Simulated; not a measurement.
The nuclear charge of neutral meitnerium is varied continuously with 109 electrons held in [Rn] 5f14 6d7 7s2 (a fixed model configuration). All-electron calculation, Dirac Kohn-Sham, PBE, spin-unpolarised, spherical densities, finite nucleus; open shells fill j = l - 1/2 first; Fermi nuclear charge, rms radius 6.02 fm (estimated from 0.836 A^(1/3) + 0.57 fm). Program: a radial shooting solver on a logarithmic mesh with Libxc functionals. By the Hellmann-Feynman theorem dE/dZ = E(electron-nucleus)/Z, the electronic potential at the nucleus (averaged over a nucleus of fixed radius).

Z,E (hartree),E(electron-nucleus)/Z (hartree),HOMO,e(HOMO) (eV),<r> HOMO (bohr)
108.8,-43730.6020,-1096.65,6d5/2,-3.115,2.152
109,-43950.3703,-1101.04,6d5/2,-4.873,2.090
109.2,-44171.0195,-1105.45,6d5/2,-6.733,2.036
109.4,-44392.5536,-1109.89,6d5/2,-8.686,1.989
109.6,-44614.9770,-1114.35,6d5/2,-10.725,1.946
109.8,-44838.2938,-1118.83,6d5/2,-12.845,1.907
110,-45062.5085,-1123.33,6d5/2,-15.040,1.871

The central difference of E at Z = 109 is -1101.044 hartree, to compare with the third column; the second derivative is -22 hartree.

Cost: 7 timed runs behind this took 0.17 to 0.18 s of wall time each (median 0.17 s), on one thread (processor not recorded).
